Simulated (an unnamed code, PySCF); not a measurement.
Gas-phase reaction R1 → P1, each structure at its B3LYP-D3(BJ)/def2-TZVP stationary point, reached from a drawn start; harmonic modes at that level show minima.
R1, C4H6BN (SMILES B1C=CC=CN1) (charge 0, multiplicity 1):
```xyz
12

C      1.37950     0.43394     0.00697
C      1.06930    -0.90186     0.00787
C     -0.27415    -1.35775     0.00116
C     -1.30180    -0.46326    -0.00646
N     -1.05876     0.87657    -0.00774
B      0.25830     1.44364    -0.00140
H      2.42634     0.71488     0.01233
H      1.85346    -1.65297     0.01379
H     -0.49624    -2.41529     0.00199
H     -2.33685    -0.77848    -0.01172
H     -1.87402     1.46993    -0.01357
H      0.35493     2.63073    -0.00322
```
P1, C4H6BN (SMILES B1NC2C=CC12) (charge 0, multiplicity 1, Z-matrix in Å and degrees):
```
C
H 1 1.0892
N 1 1.4748 2 115.51
H 3 1.0066 1 126.34 2 63.62
B 3 1.3959 4 137.87 1 -165.28
H 5 1.1886 3 130.49 4 -11.13
C 1 1.5207 2 119.29 3 147.29
C 7 1.3366 1 93.30 2 123.23
H 7 1.0816 8 134.02 1 -175.36
H 8 1.0826 7 133.11 9 2.82
C 8 1.5207 10 131.10 7 175.89
H 11 1.0885 8 118.41 10 59.75
```

P less R. No zero-point or thermal terms.

Frozen-core correlation throughout. CBS: X⁻³ extrapolation of the correlation energy, Hartree–Fock from the larger set.

The values were computed with the unnamed code; PySCF for the D3/D4 terms. Each number belongs to the level named beside it.

### Question
What is the computed reaction energy (PBE-D4/def2-TZVPP)?

### Answer
61.6 kcal/mol

### Question
Give the reaction energy at the level BHLYP/def2-TZVPP.

### Answer
66.7 kcal/mol

### Question
Predict the reaction energy from MP2/CBS(cc-pVTZ, cc-pVQZ) + ΔCCSD(T)/cc-pVTZ.

### Answer
60.1 kcal/mol
